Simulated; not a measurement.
Input:

```yaml
crystal:
  periodic: [false, false, false]
  atoms:
    - { symbol: Si, position_ang: [-0.4034, -0.0904, -0.6195] }
    - { symbol: Cl, position_ang: [1.2384, -1.2659, 0.8337] }
    - { symbol: F, position_ang: [-0.5237, -1.4762, -1.4169] }
    - { symbol: F, position_ang: [-1.8128, -0.1392, 0.1002] }
    - { symbol: H, position_ang: [0.0468, 0.792, -1.6495] }
    - { symbol: H, position_ang: [1.229, 0.2787, 1.6558] }
    - { symbol: Br, position_ang: [0.2256, 1.901, 1.0962] }
magnetization:
  spin_polarized: true
basis:
  gaussian: { orbitals: def2-SVP }
hamiltonian:
  xc: pbe0
  dispersion: d4
relax:
  f_tol: 0.15
  max_steps: 25
  restrain:
    - { distance: [0, 6], at: 2.31, k: 30.0 }
    - { distance: [5, 1], at: 1.33, k: 30.0 }
    - { distance: [0, 1], at: 3.43, k: 30.0 }
    - { distance: [5, 6], at: 2.81, k: 30.0 }
```

Command:

```bash
$ dft run input.yaml --threads 4 --pin off --max-ram 5120MiB --backend cpu --events-out ev --progress --plain --runs-dir out
```

Hardware: 4 threads of Arm Neoverse N1 (shared host).

Q: Roughly how long does this run take, and how much memory?

A: 39 s, with a peak of 0.39 GiB, for 8 ionic steps.
